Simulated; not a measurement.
A set of 12 reactions (group exchange), with CCSD(T)/CBS values in kJ/mol:

```json
{"reaction": "`C[N](C)[Y]([OH])[O][SiH3]` + `O=[CH][AlH][OH]` → `O=[CH][Al]([OH])[SiH3]` + `C[N](C)[Y]([OH])[OH]`", "ΔE": "106.8"}
{"reaction": "`CO[SiH](F)SC` + `S[SiH2]S` → `C[SiH](S)S` + `CS[SiH](O)F`", "ΔE": "-110.6"}
{"reaction": "`SB[SiH2][SeH]` + `CC(Br)Br` → `[SeH][SiH2]Br` + `CC(Br)BS`", "ΔE": "-168.8"}
{"reaction": "`FB(S)O[SiH3]` + CH₄ → `CB(F)O[SiH3]` + H₂S", "ΔE": "54.3"}
{"reaction": "`O[SiH](F)C[SiH3]` + `CBO` → `CB(O)[SiH3]` + `C[SiH](O)F`", "ΔE": "25.9"}
{"reaction": "`[GaH2][Br]` + `FCOC(F)[SiH3]` → `FC([SiH3])[O][GaH][Br]` + `CF`", "ΔE": "-110.6"}
{"reaction": "`C[SiH2]CF` + `[OH][SnH2][F]` → `FC[SiH2][SnH2][F]` + CH₃OH", "ΔE": "107.5"}
{"reaction": "`BC1C[SiH2]1` + `C[SiH](F)Cl` → `BC[SiH](F)Cl` + `C1C[SiH2]1`", "ΔE": "51.0"}
{"reaction": "`C/C(F)=C/CF` + `C=CCl` → `C=C(Cl)CF` + `C=C(C)F`", "ΔE": "-7.2"}
{"reaction": "`C#CC1(C#C)CC1` + `CCl` → `C#CCCl` + `C#CC1CC1`", "ΔE": "9.9"}
{"reaction": "`[OH][Cd][Br]` + CH₄ → `[CH3][Cd][OH]` + HBr", "ΔE": "159.3"}
{"reaction": "`[GeH3][SiH2][SiH2][SiH2][GeH3]` + `[GeH3][SiH2][GeH3]` → `[GeH3][SiH2][GeH2][SiH2][GeH3]` + `[SiH3][SiH2][GeH3]`", "ΔE": "-15.3"}
```

Calculated with an electronic-structure code (gas phase, PBE0-D4/def2-TZVP geometries, no zero-point term in ΔE). CBS: MP2 limit from def2 TZ/QZ plus the TZ coupled-cluster correction, frozen cores. This one scheme is used for every species. DFT in def2-TZVPP. B3LYP here is the variant with VWN-RPA as its local correlation; programs differ in this. Elements past krypton have def2 core potentials. For Br, Cd, Ga, Ge, Se, Sn, Y outer-core shells are correlated without core-valence functions, which leaves a few kJ/mol of doubt a bond. Scalar relativity is left out up to krypton. One conformer a species, not always the lowest. Close contacts that the SMILES don't draw, and that count in the energies: Ga···F 2.17 Å in `FC([SiH3])[O][GaH][Br]`.

**Question.** Give the mean, mean absolute and largest difference (level minus CCSD(T)/CBS, kJ/mol) for: PBE0-D4, ωB97M-V, B2PLYP, PBE, r2SCAN, B3LYP, HF/def2-TZVPP, MP2/def2-TZVPP, CCSD/def2-TZVPP, CCSD(T)/def2-TZVPP, MP2/def2-QZVPP, SCS-MP2/def2-QZVPP, MP2/CBS(def2), CCSD/CBS(def2). (Best estimate.)

**Answer.** Computed: 
| level | mean | mean absolute | largest |
| --- | --- | --- | --- |
| PBE0-D4 | -1.3 | 6.1 | -17.1 |
| ωB97M-V | 0.3 | 2.1 | 8.9 |
| B2PLYP | 0.8 | 2.3 | 5.3 |
| PBE | -2.0 | 10.4 | -26.1 |
| r2SCAN | -0.2 | 3.2 | 5.6 |
| B3LYP | 0.5 | 4.9 | 15.5 |
| HF/def2-TZVPP | 5.1 | 13.7 | 41.0 |
| MP2/def2-TZVPP | -0.1 | 5.7 | -15.1 |
| CCSD/def2-TZVPP | -0.3 | 2.7 | -5.5 |
| CCSD(T)/def2-TZVPP | -0.5 | 1.8 | -10.1 |
| MP2/def2-QZVPP | 0.5 | 5.8 | 9.2 |
| SCS-MP2/def2-QZVPP | 1.7 | 3.8 | 13.7 |
| MP2/CBS(def2) | 0.5 | 5.7 | 9.4 |
| CCSD/CBS(def2) | 0.2 | 2.3 | 5.4 |

The largest T1 diagnostic in the set is 0.016, for `O=[CH][Al]([OH])[SiH3]` (customary mark 0.02).

CCSD(T)/CBS is a level of theory with its own doubt, and the functionals carry their triple-zeta basis error, so these figures describe this set and don't rank the functionals.

Wall-clock times of runs on species here (2 to 17 atoms): PBE0-D4/def2-TZVPP single point (47 runs), 0.25 to 7 s each on 2 to 4 threads, plus one NVIDIA H100 GPU for 6 of the runs; B97M-V/def2-TZVPP single point (41 runs), 0.55 to 18 s each on 2 to 4 threads, plus one NVIDIA H100 GPU for 5 of the runs; CCSD(T)/def2-QZVPP single point (7 runs), 4.8 to 87 s each on 2 to 4 threads; MP2/def2-QZVPP single point (40 runs), 4.7 to 50 s each on 2 to 4 threads, plus one NVIDIA H100 GPU for 7 of the runs; CCSD(T)/def2-TZVPP single point (47 runs), 0.3 s to 11 min each on 2 to 4 threads, plus one NVIDIA H100 GPU for 8 of the runs; PBE0-D4/def2-TZVP vibrational analysis (38 runs), 1.7 s to 5 min each on 2 to 4 threads, plus one NVIDIA H100 GPU for 2 of the runs. They ran on various AMD EPYC, Arm Neoverse and Intel Xeon processors (where recorded). Some hosts and some GPUs were shared, and the program was a development build.
